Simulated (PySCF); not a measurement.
Isomers of C3H12BN. Level of theory: PBE0-D3(BJ)/def2-SVP geometry optimisation, gas phase (PySCF). Energies are electronic, without zero-point or thermal terms, for one conformer each. No frequencies were run at this level. Point groups hold within 0.08 Å.

**Question.** Rank from lowest to highest electronic energy at this level (kJ/mol).
A. `[CH3:1][BH2-:2][NH2+:3][CH2:4][CH3:5]` with C1–B2–N3–C4 180°, B2–N3–C4–C5 180°
B. `[H]B([H])([H])<-N(C)(C)C` (B(NMe3)H3)
C. `[CH3:1][CH:2]([CH3:3])[BH2-:4][NH3+:5]` with C1–C2–B4–N5 59°
D. `[CH3:1][CH2:2][CH2:3][BH2-:4][NH3+:5]` with C1–C2–C3–B4 178°, C2–C3–B4–N5 65°
E. `[BH3-:1][NH2+:2][CH2:3][CH2:4][CH3:5]` with B1–N2–C3–C4 178°, N2–C3–C4–C5 63°

**Answer.** D (0.0), C (2.1), A (6.0), E (32.3), B (77.3).

Neighbours about 10 kJ/mol apart or less (CCC[BH2-][NH3+] and CC(C)[BH2-][NH3+]; CC(C)[BH2-][NH3+] and C[BH2-][NH2+]CC) can change places with a better method, another conformer or zero-point energy.

| SMILES | E (Eh) | E rel (kJ/mol) | dipole (D) | point group | A, B, C (MHz) |
| --- | --- | --- | --- | --- | --- |
| CCC[BH2-][NH3+] | -200.77178 | 0.0 | 5.13 | C1 | 10521, 2173, 1990 |
| CC(C)[BH2-][NH3+] | -200.77099 | 2.1 | 5.34 | C1 | 7145, 3083, 2396 |
| C[BH2-][NH2+]CC | -200.76948 | 6.0 | 5.48 | Cs | 15675, 1925, 1816 |
| [BH3-][NH2+]CCC | -200.75946 | 32.3 | 6.04 | C1 | 11521, 2317, 2134 |
| [H]B([H])([H])<-N(C)(C)C | -200.74232 | 77.3 | 5.15 | C3v | 4749, 4566, 4565 |

Time and hardware: 5 timed runs behind this (PBE0-D3(BJ)/def2-SVP geometry optimisation; inputs of 17 atoms) took 22 to 83 s of wall time each (median 56 s), on one thread of AMD EPYC or Arm Neoverse V2 (where recorded). Some hosts were shared with other jobs, which can slow a run.
